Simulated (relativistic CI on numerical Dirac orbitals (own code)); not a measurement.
Calculated at this level of theory: Dirac equation for one electron, model QED (radiative potential, 1s self-energy scaled to tabulated hydrogen-like ionisation energies) (own radial code, finite nucleus).

CI space: 1s, 2s, 2p, 3s, 3p, 3d, 4s, 4p, 4d, 4f, 5s, 5p, 5d, 5f, 5g, 6s, 6p, 6d. Levels of other configurations are missing.

Outline of the computed level scheme of Db CV. Lowest level of each configuration: 1s ²S1/2 at 0 eV; 2p ²P°1/2 at 133592 eV; 2s ²S1/2 at 133793 eV; 3p ²P°1/2 at 161245 eV; 3s ²S1/2 at 161304 eV; 3d ²D3/2 at 163889 eV; 4p ²P°1/2 at 170506 eV; 4s ²S1/2 at 170530 eV; 4d ²D3/2 at 171601 eV.

Some strong electric-dipole decays among the lowest 14 levels: 2p ²P°1/2 → 1s ²S1/2 (8.1e+16 s⁻¹); 2p ²P°3/2 → 1s ²S1/2 (6.3e+16 s⁻¹); 3p ²P°3/2 → 1s ²S1/2 (1.8e+16 s⁻¹); 3p ²P°1/2 → 1s ²S1/2 (1.6e+16 s⁻¹); 3d ²D3/2 → 2p ²P°1/2 (8.2e+15 s⁻¹); 4p ²P°3/2 → 1s ²S1/2 (7.7e+15 s⁻¹); 3d ²D5/2 → 2p ²P°3/2 (7.6e+15 s⁻¹); 4p ²P°1/2 → 1s ²S1/2 (5.8e+15 s⁻¹).

Time and hardware: a run of the calculation behind this took 1.5 s (wall time) on one thread (processor not recorded).
